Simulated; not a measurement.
Coupled-cluster diagnostics for CoC₄.

Geometry of the doublet (r2SCAN-D4/def2-SVP):

```
atom   x (Å)   y (Å)   z (Å)
 Co1  -0.060   0.315  -1.301
  C2   0.375   0.574   0.589
  C3  -0.334  -0.788   0.292
  C4   1.119  -0.535   0.041
  C5  -1.099   0.433   0.379
```

Correlated methods freeze 9 core orbitals; core or outer-core shells of Co are correlated, in sets that lack core-valence functions. Another isomer (quartet) lies 1.88 eV lower at PBE0-D4/def2-TZVP; other spin states weren't run for this one.

Task: Estimate the CCSD(T) correlation energy, the shares of MP2 and (T), T1 and the reference's ⟨S²⟩ for: charge 0, doublet, own geometry in def2-TZVPP; and the rough time on 4 threads of Arm Neoverse N1 on a shared host.

Result: 
| state | basis | correlation (eV) | MP2 share (%) | (T) share (%) | T1 | ⟨S²⟩ (pure) | wall time | remarks |
| --- | --- | --- | --- | --- | --- | --- | --- | --- |
| charge 0, doublet, own geometry | def2-TZVPP | -36.212 | 97.9 | 6.0 | 0.059 | 1.71 (0.75) | 14 min | flagged by the program, large T1, spin-contaminated |
Customary marks for T1 are 0.02 (closed shells), 0.045 (open shells) and about 0.05 (3d metals). T1 exceeds 0.02 in 1 of 1 rows and 0.045 in 1; the higher it lies, the less the single-reference result can be trusted.
